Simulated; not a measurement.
Coulomb parameter of the 5f shell of the uranium ion U+ in the model configuration [Rn] 5f4 7s1, as a second difference U = [E(n + 0.5) + E(n - 0.5) - 2 E(n)] / (0.5)^2 with all orbitals relaxed. "Bare": the charge of the atom changes with n. "Screened": the 7s shell takes up the change at fixed total charge, which measures U(5f,5f) + U(7s,7s) - 2 U(5f,7s). Calculated with a radial shooting solver on a logarithmic mesh with Libxc functionals: scalar-relativistic Kohn-Sham, BLYP, spin-unpolarised, spherical densities, finite nucleus; Fermi nuclear charge, rms radius 5.8571 fm.

case              configuration  E - E(n) (eV)
start              [Rn] 5f4 7s1          0.000
bare +0.5        [Rn] 5f4.5 7s1         -2.088
bare -0.5        [Rn] 5f3.5 7s1          4.526
screened +0.5  [Rn] 5f4.5 7s0.5          1.407
screened -0.5  [Rn] 5f3.5 7s1.5         -0.798

U(bare) = 9.753 eV, U(screened by 7s) = 2.436 eV, against the Slater integral F0(5f,5f) = 15.832 eV with frozen orbitals.

Cost: 5 timed runs behind this needed 0.13 to 0.16 s of wall time each (median 0.14 s), on one thread (processor not recorded).
